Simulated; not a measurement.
```yaml
crystal:
  periodic: [false, false, false]
  atoms:
    - {symbol: Cu, position_ang: [-0.856282, 1.489468, -0.445986]}
    - {symbol: Cu, position_ang: [-0.861291, -0.952439, 0.045747]}
    - {symbol: Cu, position_ang: [0.911614, 0.271864, 0.863878]}
    - {symbol: Cu, position_ang: [0.742519, 0.050154, -1.611547]}
    - {symbol: S, position_ang: [-1.238458, 0.776743, 1.546944]}
    - {symbol: S, position_ang: [1.301898, -1.635781, -0.399036]}
basis:
  gaussian: {orbitals: def2-TZVP, initial_orbitals: start.molden}
total_charge: 1
magnetization: {spin_polarized: true, initial_magnetization: 1}
hamiltonian: {xc: {name: CAM-B3LYP}, dispersion: d4}
scf: {omitted_lower_state_checks: [starts]}
output: {orbitals: {seedname: orbitals}}
```

The file start.molden holds the orbitals of an earlier run on this structure, at another level or in another basis.

```sh
$ dft run in.yaml --threads 4 --pin off --events-out ev --progress --plain --max-ram 4787MiB
```

(1) Does this run fit into the memory that it is given?

Results:

(1) No. It has 254 basis functions, and the program plans for 6 GiB where 5 GiB are given.

The CAM-B3LYP-D4/def2-TZVP single point behind this (6 atoms in its input) lasted 2.5 s of wall time on 4 threads of Arm Neoverse V2. The host was shared, and the program was a development build.
